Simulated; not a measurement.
Valence configurations of the californium ion Cf+ (all share [Rn]). Calculated with a radial shooting solver on a logarithmic mesh with Libxc functionals: Dirac Kohn-Sham, PBEsol, spin-unpolarised, spherical densities, point nucleus; open shells are shared between the two j in proportion to 2j + 1. Order these by energy: 5f10 6d1; 5f9 7s1 7p1; 5f9 6d1 7s1; 5f10.5 7s0.5; 5f10 7p1; 5f8 7s1 7p2; 5f11; 5f10 7s1; 5f9.5 7s1 7p0.5; 5f10 7s0.5 7p0.5.

Answer. From the lowest, in eV above it: 5f10.5 7s0.5 0.000; 5f10 7s1 0.169; 5f11 0.616; 5f10 7s0.5 7p0.5 2.271; 5f10 6d1 3.089; 5f9.5 7s1 7p0.5 3.497; 5f10 7p1 4.382; 5f9 6d1 7s1 5.623; 5f9 7s1 7p1 8.173; 5f8 7s1 7p2 21.952. NIST lists [Rn] 5f10 7s1 as the ground configuration; this level of theory puts 5f10.5 7s0.5 lower, by 0.169 eV. The energies are those of spherical spin-averaged densities, not of single terms.

Time and hardware: 10 timed runs behind this took 0.24 to 0.28 s of wall time each (median 0.27 s), on one thread (processor not recorded).
